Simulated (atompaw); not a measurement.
**LDA (PW92) PAW (atompaw) dataset for Nb, non-relativistic all-electron reference.**

```
Element                 : Nb
Generator               : atompaw 4.2.0.5
Type                    : PAW
Functional              : LDA (PW92)
Relativity              : non-relativistic
Frozen core             : [Ar] 3d10
Valence charge          : 13
Reference configuration : 4s2 4p6 4d4.5 5s0.5 5p0
Partial waves           : 4s (bound); 5s (bound); 4p (bound); 5p (bound, empty); 4d (bound); 4d channel at 2.8 Ry
Local potential         : troulliermartins scheme with l = 3 at -0.5 Ry, radius 2.05 bohr
Core correction         : smooth core density matched at 1.35 bohr
Augmentation charge     : sinc compensation charge, radius 1.90 bohr; PAW radius 2.55 bohr; waves and projectors: bloechl
```

All-electron outer shells of the reference configuration (LDA (PW92), non-relativistic, ld1.x):

```tsv
shell	level (eV)	outermost node (bohr)	outermost maximum (bohr)
3d	-198.59	–	0.33
4s	-54.35	0.55	1.05
4p	-32.99	0.55	1.13
5s	-3.62	1.44	3.19
4d	-2.69	0.55	1.51
5p	-1.04	1.65	4.37
```

Calculated quality:

- Cutoffs needed: 45 Ry and 70 Ry (the cutoffs (Ry, on a coarse ladder) from which the occupation-weighted sum of valence levels, in a spherical-Bessel basis at the reference potential, stays within 10 and 1 mRy of its value at 400 Ry)
- Ghost test: no extra level below or beside the all-electron valence levels (s, p, d, f tested) (spherical-Bessel basis up to 400 Ry, 20 bohr box)
- Lowest eigenvalue of the overlap operator: 0.30 (s channel)
- Overlap eigenvalues printed by atompaw (projector basis): 0.0903, 0.383, 0.585, 2.52, 7.59, 15.2
- Share of each valence orbital outside the PAW sphere: 4s 1 %, 5s 84 %, 4p 2 %, 5p 95 %, 4d 31 %

Generation and tests took about 1.2 s on one core of a shared server CPU.
